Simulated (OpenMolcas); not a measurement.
What C3H2F4 (SMILES C=C(F)C(F)(F)F) costs in OpenMolcas

C3H2F4: 9 atoms, total charge 0, spin state singlet. As SMILES, `C=C(F)C(F)(F)F`. Geometry: relaxed at PBE0-D4/def2-TZVP.

```xyz
9

C     0.1413   -0.9422    1.0736
C    -0.0347   -0.5257   -0.1617
F    -0.2258   -1.3531   -1.1860
C    -0.0505    0.9093   -0.6152
F    -1.2189    1.2168   -1.1842
F     0.1433    1.7397    0.4076
F     0.9056    1.1340   -1.5198
H     0.1361   -1.9994    1.3020
H     0.2922   -0.2257    1.8668
```

Program: OpenMolcas 26.06. Hardware: 1 thread of AMD EPYC 7R43 (Zen 3), shared host, so times are rough. Two-electron integrals are exact unless an approximation is named.

Q: Estimate their order by wall time, quickest first.
A. gradient at BHLYP/def2-SVP, grid UltraFine
B. gradient at HF/def2-SVP
C. gradient at HF/3-21G

A: C (7.2 s), B (26 s), A (70 s).
